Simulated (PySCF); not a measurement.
PySCF input for Ga2(mu-Cl)2(F)4 (Cl₂F₄Ga₂), SMILES [F][Ga]([F])[Cl].[F][Ga]([F])[Cl] (of the two monomers; the molecule is their bridged dimer), neutral, multiplicity 1, PBE0-D3(BJ)/def2-SVP. Geometry: PBE0-D3(BJ)/def2-SVP. The isomer is the one that the SMILES or the coordinates give; other isomers of the formula were not compared.

```python
import numpy as np
from pyscf import gto, scf, dft, df
from pyscf.hessian import thermo

mol = gto.M(
    atom='''
    Ga    0.00000000    0.00000000    1.60920414
    Ga    0.00000000    0.00000000   -1.60920414
    Cl   -0.00000002    1.66450836    0.00000000
    F     1.52361058    0.00000002    2.43438897
    F    -1.52361058   -0.00000002    2.43438897
    Cl    0.00000002   -1.66450836    0.00000000
    F     1.52361058    0.00000002   -2.43438897
    F    -1.52361058   -0.00000002   -2.43438897
    ''',
    basis='def2-SVP',
    charge=0,
    spin=0,
    max_memory=1600,
    verbose=3,
)
mf = dft.RKS(mol, xc='pbe0').density_fit(auxbasis='def2-universal-jkfit')
mf.disp = 'd3bj'
mf.grids.level = 3
mf.conv_tol = 1e-11
mf.max_cycle = 100
mf.kernel()

# [left out here: the lines that compute and print the analytic Hessian (its translational invariance restored by hand, since the grid's response is missing), thermochemistry and intensities]
```

Program output:

```
converged SCF energy = -5167.51720474368

WARN: DFTD3 does not support analytical Hessian, using finite difference


WARN: Mole.unit (angstrom) is changed to Bohr

Mode                                 0                   1                   2
Irrep
Freq [cm^-1]                       25.9190             90.2071            113.9802
Reduced mass [au]                  22.5712             18.9984             25.8778
Force const [Dyne/A]                0.0089              0.0911              0.1981
Char temp [K]                      37.2917            129.7879            163.9921
Normal mode                   x     y     z       x     y     z       x     y     z
       0  Ga                -0.01 -0.00 -0.00   -0.00 -0.00  0.00    0.00 -0.00  0.05
       1  Ga                -0.01  0.00  0.00    0.00  0.00  0.00   -0.00  0.00 -0.05
       2  Cl                 0.07  0.00  0.00   -0.00  0.00  0.00    0.00 -0.03  0.00
       3   F                -0.05 -0.00  0.08   -0.00  0.11 -0.00   -0.02  0.00  0.09
       4   F                -0.05  0.00 -0.08   -0.00 -0.11 -0.00    0.02  0.00  0.09
       5  Cl                 0.07 -0.00  0.00    0.00 -0.00  0.00    0.00  0.03  0.00
       6   F                -0.05  0.00 -0.08   -0.00 -0.11 -0.00   -0.02  0.00 -0.09
       7   F                -0.05 -0.00  0.08   -0.00  0.11  0.00    0.02  0.00 -0.09
Mode                                 3                   4                   5
Irrep
Freq [cm^-1]                      115.0099            122.2466            143.2209
Reduced mass [au]                  25.3013             24.3437             32.3639
Force const [Dyne/A]                0.1972              0.2143              0.3911
Char temp [K]                     165.4737            175.8857            206.0629
Normal mode                   x     y     z       x     y     z       x     y     z
       0  Ga                 0.05  0.00 -0.00   -0.00  0.00  0.00    0.00 -0.06 -0.00
       1  Ga                -0.05 -0.00  0.00    0.00 -0.00 -0.00   -0.00  0.06  0.00
       2  Cl                -0.00  0.00  0.00    0.08  0.00 -0.00   -0.00  0.00 -0.00
       3   F                -0.00  0.00  0.09    0.00  0.08 -0.00    0.00  0.08 -0.00
       4   F                -0.00 -0.00 -0.09    0.00 -0.08  0.00   -0.00  0.08 -0.00
       5  Cl                -0.00 -0.00  0.00   -0.08  0.00 -0.00   -0.00  0.00  0.00
       6   F                 0.00  0.00  0.09    0.00  0.08 -0.00    0.00 -0.08  0.00
       7   F                 0.00 -0.00 -0.09   -0.00 -0.08  0.00   -0.00 -0.08  0.00
Mode                                 6                   7                   8
Irrep
Freq [cm^-1]                      165.9285            168.2505            173.8201
Reduced mass [au]                  29.1839             22.5937             21.6555
Force const [Dyne/A]                0.4734              0.3768              0.3855
Char temp [K]                     238.7342            242.0750            250.0884
Normal mode                   x     y     z       x     y     z       x     y     z
       0  Ga                 0.04  0.00  0.00   -0.00  0.03 -0.00    0.00 -0.00 -0.03
       1  Ga                 0.04  0.00 -0.00   -0.00  0.03 -0.00   -0.00  0.00 -0.03
       2  Cl                -0.08 -0.00  0.00    0.00  0.05  0.00   -0.00 -0.00 -0.03
       3   F                 0.00 -0.00  0.07   -0.00 -0.10  0.00   -0.06  0.00  0.08
       4   F                 0.00 -0.00 -0.07    0.00 -0.10  0.00    0.06  0.00  0.08
       5  Cl                -0.08  0.00  0.00    0.00  0.05 -0.00   -0.00  0.00 -0.03
       6   F                 0.00 -0.00 -0.07   -0.00 -0.10 -0.00    0.06  0.00  0.08
       7   F                 0.00 -0.00  0.07    0.00 -0.10 -0.00   -0.06  0.00  0.08
Mode                                 9                  10                  11
Irrep
Freq [cm^-1]                      206.8135            250.9374            299.4655
Reduced mass [au]                  28.9722             33.1863             40.0226
Force const [Dyne/A]                0.7301              1.2312              2.1147
Char temp [K]                     297.5586            361.0431            430.8642
Normal mode                   x     y     z       x     y     z       x     y     z
       0  Ga                 0.00 -0.00 -0.05   -0.00  0.02 -0.00    0.00  0.00 -0.05
       1  Ga                 0.00  0.00  0.05   -0.00 -0.02  0.00   -0.00 -0.00 -0.05
       2  Cl                -0.00  0.04 -0.00    0.00 -0.00  0.11   -0.00 -0.00  0.10
       3   F                -0.06  0.00  0.05   -0.00  0.04  0.00   -0.02  0.00 -0.01
       4   F                 0.06  0.00  0.05    0.00  0.04  0.00    0.02  0.00 -0.01
       5  Cl                -0.00 -0.04  0.00    0.00 -0.00 -0.11   -0.00  0.00  0.10
       6   F                -0.06  0.00 -0.05   -0.00 -0.04 -0.00    0.02 -0.00 -0.01
       7   F                 0.06  0.00 -0.05    0.00 -0.04 -0.00   -0.02 -0.00 -0.01
Mode                                12                  13                  14
Irrep
Freq [cm^-1]                      336.8272            345.7542            694.7985
Reduced mass [au]                  37.6523             43.5005             20.5251
Force const [Dyne/A]                2.5168              3.0639              5.8379
Char temp [K]                     484.6193            497.4633            999.6603
Normal mode                   x     y     z       x     y     z       x     y     z
       0  Ga                 0.00  0.00 -0.03    0.00 -0.05 -0.00    0.00  0.00  0.03
       1  Ga                 0.00  0.00  0.03    0.00 -0.05  0.00   -0.00 -0.00  0.03
       2  Cl                 0.00 -0.11 -0.00   -0.00  0.09 -0.00   -0.00 -0.00  0.00
       3   F                -0.02 -0.00 -0.01   -0.00  0.02 -0.00   -0.10  0.00 -0.05
       4   F                 0.02 -0.00 -0.01    0.00  0.02 -0.00    0.10  0.00 -0.05
       5  Cl                 0.00  0.11  0.00   -0.00  0.09  0.00    0.00  0.00  0.00
       6   F                -0.02 -0.00  0.01   -0.00  0.02  0.00    0.10 -0.00 -0.05
       7   F                 0.02 -0.00  0.01    0.00  0.02  0.00   -0.10 -0.00 -0.05
Mode                                15                  16                  17
Irrep
Freq [cm^-1]                      703.5537            772.8966            775.6029
Reduced mass [au]                  20.7877             24.1240             24.2045
Force const [Dyne/A]                6.0625              8.4907              8.5788
Char temp [K]                    1012.2571           1112.0261           1115.9199
Normal mode                   x     y     z       x     y     z       x     y     z
       0  Ga                -0.00 -0.00 -0.03    0.05  0.00 -0.00    0.05  0.00 -0.00
       1  Ga                -0.00  0.00  0.03   -0.05 -0.00 -0.00    0.05  0.00  0.00
       2  Cl                 0.00 -0.00 -0.00   -0.00 -0.00 -0.00    0.00 -0.00  0.00
       3   F                 0.09 -0.00  0.05   -0.08 -0.00 -0.05   -0.08 -0.00 -0.05
       4   F                -0.09 -0.00  0.05   -0.08 -0.00  0.05   -0.08 -0.00  0.05
       5  Cl                 0.00  0.00  0.00   -0.00 -0.00 -0.00    0.00  0.00  0.00
       6   F                 0.09  0.00 -0.05    0.08  0.00 -0.05   -0.08  0.00  0.05
       7   F                -0.09  0.00 -0.05    0.08  0.00  0.05   -0.08 -0.00 -0.05
temperature 298.1500 [K]
pressure 101325.00 [Pa]
Rotational constants [GHz] 1.35547 0.51159 0.50142
Symmetry number 4
Zero-point energy (ZPE) 0.01254 [Eh]   32928.601 [J/mol]
                           tot       elec      trans        rot        vib
Entropy [J/mol/K]       457.376      0.000    179.300    119.028    159.048
Cv [J/mol/K]            145.436      0.000     12.472     12.472    120.493
Cp [J/mol/K]            153.750      0.000     20.786     12.472    120.493
Internal energy [J/mol]                      3718.434   3718.434  56112.389
Internal energy [Eh]   -5167.49300  -5167.51720
Enthalpy [J/mol]                             6197.391   3718.434  56112.389
Enthalpy [Eh]          -5167.49206
Gibbs free energy [J/mol]                  -47261.023 -31769.647   8692.336
Gibbs free energy [Eh] -5167.54400
mode   freq/cm-1   IR/(km/mol)
   1       25.92         1.589
   2       90.21         0.000
   3      113.98         0.000
   4      115.01         0.000
   5      122.25         0.000
   6      143.22         0.000
   7      165.93        12.070
   8      168.25        42.566
   9      173.82        77.256
  10      206.81         0.000
  11      250.94         0.000
  12      299.47       102.374
  13      336.83         0.000
  14      345.75       111.944
  15      694.80       116.897
  16      703.55         0.000
  17      772.90         0.000
  18      775.60       133.825
max |gradient| / (hartree/bohr): 0.0002413502534889353
APT charges: [ 1.8036  1.8036 -0.5698 -0.6168 -0.6168 -0.5698 -0.6168 -0.6168]
```

The calculation finished and met its thresholds.

Cost: around 3 core-minutes (rough).
